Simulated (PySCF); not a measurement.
C3H7NOSi. Atoms are numbered in the order given.

```xyz
13

C     -1.9272     0.0345     0.5612
C     -0.8262     0.1964    -0.5073
C     -0.1161     1.4634    -0.3812
N      0.5204     2.4211    -0.2213
Si     0.5220    -1.1638    -0.3620
O      1.3849    -0.9103     1.0375
H     -1.4912     0.0380     1.5715
H     -2.6669     0.8471     0.5033
H     -2.4518    -0.9221     0.4196
H     -1.2606     0.1417    -1.5214
H     -0.1396    -2.4850    -0.2267
H      1.3685    -1.1031    -1.5867
H      1.8281    -0.0554     1.1222
```
Charge 0, spin multiplicity 1.

Geometry optimised at B3LYP-D3(BJ)/def2-SVP. The structure was generated by enumeration; whether it is a known compound was not checked. The values are those of a single conformer.

Computed with PBE/def2-TZVP (PySCF).

ESP charges are fitted to the potential on shells at 1.4 to 2.0 van der Waals radii. Atomic charges (e):

```
atom  ESP fit  Mulliken  Löwdin    IAO  meta-Löwdin
----  -------  --------  ------  -----  -----------
C1      -0.39     -0.37   -0.28  -0.42        -0.33
C2      -0.02     -0.02   -0.36  -0.43        -0.33
C3       0.29     -0.33   -0.23   0.12         0.09
N4      -0.46      0.04    0.05  -0.27        -0.24
Si5      0.43      0.36    0.21   0.99         0.85
O6      -0.58     -0.48   -0.10  -0.77        -0.72
H7       0.14      0.14    0.13   0.16         0.13
H8       0.13      0.14    0.13   0.16         0.13
H9       0.12      0.13    0.13   0.15         0.12
H10      0.09      0.11    0.18   0.18         0.15
H11     -0.04     -0.03   -0.02  -0.12        -0.09
H12     -0.10     -0.03   -0.03  -0.14        -0.11
H13      0.42      0.32    0.18   0.37         0.36
```

Computed Mayer and Wiberg (Löwdin basis) orders of the bonds:
```json
[
 {"bond": "C1–C2", "Mayer": "0.97", "Wiberg": "1.22"},
 {"bond": "C2–C3", "Mayer": "1.04", "Wiberg": "1.31"},
 {"bond": "C3–N4", "Mayer": "3.10", "Wiberg": "3.29"},
 {"bond": "C2–Si5", "Mayer": "0.88", "Wiberg": "0.97"},
 {"bond": "Si5–O6", "Mayer": "1.24", "Wiberg": "1.71"},
 {"bond": "C1–H7", "Mayer": "0.96", "Wiberg": "0.90"},
 {"bond": "C1–H8", "Mayer": "0.96", "Wiberg": "0.90"},
 {"bond": "C1–H9", "Mayer": "0.96", "Wiberg": "0.90"},
 {"bond": "C2–H10", "Mayer": "0.89", "Wiberg": "0.77"},
 {"bond": "Si5–H11", "Mayer": "0.93", "Wiberg": "0.92"},
 {"bond": "Si5–H12", "Mayer": "0.91", "Wiberg": "0.92"},
 {"bond": "O6–H13", "Mayer": "0.87", "Wiberg": "1.01"}
]
```
